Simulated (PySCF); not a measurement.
# Functional dependence of a UV spectrum

Species: C4H5F3.
SMILES: `C=CCC(F)(F)F`

Linear-response calculations in the def2-SVPD basis (PySCF; singlets by full response, triplets Tamm–Dancoff, core orbitals frozen in the response; HF means time-dependent Hartree–Fock). 'Strongest' is the level of largest summed f among the singlets computed (10 roots, of which the last may lack a degenerate partner); it can jump between rows when another state enters that window. S1 is the lowest singlet of each run and needn't be the same state throughout; f(S1) is that of one state. Isolated species at its PBE0-D3(BJ)/def2-SVP geometry (one conformer only).

| functional | kind | S1 (eV) | f(S1) | strongest (eV) | T1 (eV) | HOMO (eV) | gap (eV) | ionisation energy, ΔSCF (eV) |
| --- | --- | --- | --- | --- | --- | --- | --- | --- |
| LDA | LDA | 7.12 | 0.125 | 7.34 | 4.74 | -7.09 | 5.53 | 10.53 |
| PBE | GGA | 7.01 | 0.061 | 7.34 | 4.48 | -6.90 | 5.59 | 10.26 |
| B3LYP | global hybrid, 20% exact exchange | 7.32 | 0.117 | 7.50 | 4.42 | -7.84 | 7.31 | 10.40 |
| PBE0 | global hybrid, 25% exact exchange | 7.52 | 0.332 | 7.52 | 4.32 | -8.06 | 7.78 | 10.34 |
| BHandHLYP | global hybrid, 50% exact exchange | 7.58 | 0.455 | 7.58 | 4.23 | -9.08 | 9.87 | 10.22 |
| CAM-B3LYP | range-separated hybrid | 7.55 | 0.430 | 7.55 | 4.36 | -9.43 | 10.28 | 10.45 |
| wB97X-D | range-separated hybrid | 7.59 | 0.447 | 7.59 | 4.49 | -9.94 | 11.51 | 10.37 |
| LC-wPBE | range-separated hybrid | 7.70 | 0.453 | 7.70 | 4.20 | -10.84 | 12.90 | 10.46 |
| HF | Hartree–Fock | 7.59 | 0.507 | 7.59 | 3.67 | -10.56 | 13.21 | not settled |

S1 runs from 7.01 eV (PBE) to 7.70 eV (LC-wPBE), a spread of 0.69 eV, while the orbital gap spreads over 7.7 eV. Along PBE (0%), B3LYP (20%), PBE0 (25%), BHandHLYP (50%), HF (100%) S1 rises with the share of exact exchange. −ε(HOMO) comes closest to its own ΔSCF ionisation energy with LC-wPBE (+0.38 eV) and misses most with LDA (-3.44 eV). 'Not settled' means that the ion's SCF failed to converge or may have ended in another state than the lowest.

Run times: 9 timed runs behind this (inputs of 12 atoms) needed 12 to 64 s of wall time each (median 40 s), on one thread of Arm Neoverse V2. For example: TDDFT HF/def2-SVPD, 12 s; TDDFT B3LYP/def2-SVPD, 35 s; TDDFT PBE0/def2-SVPD, 38 s; TDDFT CAM-B3LYP/def2-SVPD, 46 s; TDDFT LDA/def2-SVPD, 47 s; TDDFT PBE/def2-SVPD, 64 s. Each time covers all that its run computed. The hosts were shared with other jobs, which can slow a run.
